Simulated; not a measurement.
Consider the redistribution: `CCB(N)O` + `[SH][Ge]([Cl])([Cl])[Cl]` → `CCB(N)S` + `[OH][Ge]([Cl])([Cl])[Cl]`.

Gas-phase electronic energies from the program, PBE0-D4/def2-TZVP geometries. CBS: MP2 limit from def2 TZ/QZ plus the TZ coupled-cluster correction, frozen cores. DFT in def2-TZVPP. For Ge outer-core shells are correlated without core-valence functions, which leaves a few kJ/mol of doubt a bond. Scalar relativity is left out up to krypton. Each species was taken in one conformer, which may not be the lowest.

Problem. Is it downhill or uphill in electronic energy at CCSD(T)/CBS, and by how much? (Best estimate.)

Solution. Computed: Uphill: ΔE = +0.54 eV.

Problem. What do these levels give: B2PLYP, revPBE, CCSD/def2-SVP, MP2/def2-TZVPP, MP2/CBS(def2), CCSD/CBS(def2)? (Estimate.)

Solution. The program gave: B2PLYP 0.57, revPBE 0.56, CCSD/def2-SVP 0.59, MP2/def2-TZVPP 0.51, MP2/CBS(def2) 0.54, CCSD/CBS(def2) 0.56 eV.

Largest T1 diagnostic among the species: 0.011.

In def2-TZVPP, CCSD(T) changes the Hartree–Fock value by −0.08 eV (the triples alone add −0.02 eV) and MP2 changes it by −0.09 eV. Leaving LDA and LC-ωPBE aside and taking each functional with its dispersion term where it has one, the values, not all of them listed here, spread over 0.10 eV, from ωB97X-V to BHLYP-D4.

Wall times of runs on species here (6 to 13 atoms): LC-wPBE/def2-TZVPP single point, 2.7 s; BHLYP-D4/def2-TZVPP single point (4 runs), 1.6 to 5 s each; PBE0-D4/def2-TZVP relaxation (4 runs), 22 to 28 s each; CCSD(T)/def2-TZVPP single point (4 runs), 79 s to 3.8 min each. They ran on 4 threads of Arm Neoverse V1 (where recorded). Some hosts were shared, and the program was a development build.
